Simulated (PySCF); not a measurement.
H₈N₂Si₂. Atoms are numbered in the order given.

```xyz
12

N     -0.4936     1.7174    -0.4998
Si    -0.5686     0.1772     0.2868
N     -1.7122    -0.8147    -0.5513
Si     1.6364    -0.6123     0.2538
H     -1.3376     2.2617    -0.6481
H      0.3242     2.3105    -0.4136
H     -1.0652     0.1634     1.7026
H     -2.2860    -1.4821    -0.0497
H     -1.5732    -1.0832    -1.5192
H      2.6024     0.3968     0.7938
H      1.7724    -1.8587     1.0699
H      2.0550    -0.9351    -1.1464
```
Charge 0, spin multiplicity 1.

Geometry: ωB97X-D3(BJ)/def2-SVP. Other conformers were not sampled.

These are HF/def2-TZVP (PySCF) values and carry that method's errors.

ESP charges are fitted to the potential on shells at 1.4 to 2.0 van der Waals radii. Atomic charges (e):

```json
[
 {"atom": "N1", "meta-Löwdin": "-0.78", "IAO": "-0.91", "ESP fit": "-1.01", "Mulliken": "-0.74"},
 {"atom": "Si2", "meta-Löwdin": "0.92", "IAO": "1.07", "ESP fit": "0.83", "Mulliken": "0.67"},
 {"atom": "N3", "meta-Löwdin": "-0.78", "IAO": "-0.91", "ESP fit": "-0.98", "Mulliken": "-0.75"},
 {"atom": "Si4", "meta-Löwdin": "0.30", "IAO": "0.40", "ESP fit": "0.02", "Mulliken": "0.10"},
 {"atom": "H5", "meta-Löwdin": "0.23", "IAO": "0.26", "ESP fit": "0.38", "Mulliken": "0.25"},
 {"atom": "H6", "meta-Löwdin": "0.23", "IAO": "0.26", "ESP fit": "0.36", "Mulliken": "0.25"},
 {"atom": "H7", "meta-Löwdin": "-0.19", "IAO": "-0.22", "ESP fit": "-0.18", "Mulliken": "-0.09"},
 {"atom": "H8", "meta-Löwdin": "0.23", "IAO": "0.27", "ESP fit": "0.36", "Mulliken": "0.25"},
 {"atom": "H9", "meta-Löwdin": "0.23", "IAO": "0.26", "ESP fit": "0.38", "Mulliken": "0.25"},
 {"atom": "H10", "meta-Löwdin": "-0.13", "IAO": "-0.17", "ESP fit": "-0.05", "Mulliken": "-0.06"},
 {"atom": "H11", "meta-Löwdin": "-0.13", "IAO": "-0.16", "ESP fit": "-0.07", "Mulliken": "-0.06"},
 {"atom": "H12", "meta-Löwdin": "-0.13", "IAO": "-0.16", "ESP fit": "-0.04", "Mulliken": "-0.06"}
]
```

Computed Mayer and Wiberg (Löwdin basis) orders of the bonds:
| bond | Mayer | Wiberg |
|---|---|---|
| N1–Si2 | 1.06 | 1.50 |
| Si2–N3 | 1.05 | 1.49 |
| Si2–Si4 | 0.97 | 1.07 |
| N1–H5 | 0.92 | 0.96 |
| N1–H6 | 0.92 | 0.96 |
| Si2–H7 | 0.95 | 0.91 |
| N3–H8 | 0.92 | 0.96 |
| N3–H9 | 0.92 | 0.97 |
| Si4–H10 | 0.96 | 0.97 |
| Si4–H11 | 0.96 | 0.97 |
| Si4–H12 | 0.96 | 0.96 |
